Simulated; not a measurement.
[SnMe3]- (C3H9Sn⁻), relaxed as a singlet with RKS PBE0-D4/def2-SVPD, starting from the GFN2-xTB geometry. Force threshold 0.02 eV/Å.

In the def2 sets Sn takes a core potential; there is no spin–orbit coupling.

Start:

```csv
atom,x (Å),y (Å),z (Å)
Sn1,-0.609,-0.852,-0.793
C2,-0.973,-0.754,1.463
H3,-2.029,-0.631,1.704
H4,-0.446,0.077,1.924
H5,-0.641,-1.660,1.968
C6,-0.769,1.416,-1.028
H7,-0.201,1.944,-0.267
H8,-1.798,1.765,-0.955
H9,-0.393,1.752,-1.994
C10,1.661,-0.774,-0.538
H11,2.162,-0.472,-1.457
H12,2.077,-1.742,-0.259
H13,1.960,-0.068,0.232
```

```csv
step,energy (eV),largest force component (eV/Å),SCF passes
1,-9083.8337,0.597,13
2,-9083.8911,0.429,19
3,-9083.8923,0.156,19
4,-9083.8989,0.016,19
```

Force components are those of the run's own axes.

End:

```xyz
13

Sn   -0.597   -0.840   -0.784
C    -0.963   -0.750    1.438
H    -2.030   -0.590    1.667
H    -0.387    0.080    1.883
H    -0.648   -1.687    1.928
C    -0.757    1.396   -1.014
H    -0.149    1.900   -0.242
H    -1.801    1.734   -0.903
H    -0.399    1.724   -2.004
C     1.640   -0.757   -0.527
H     2.136   -0.479   -1.472
H     2.048   -1.730   -0.204
H     1.906   -0.002    0.235
```

By distances, no bond broke or formed. The bond that changes most is Sn1–C2, from 2.29 to 2.25 Å (atoms count from 1).

No frequencies were taken in this run, so the end may be a saddle point.

Hardware: 4 threads of Arm Neoverse V1 on a shared host. Wall time 13 s.
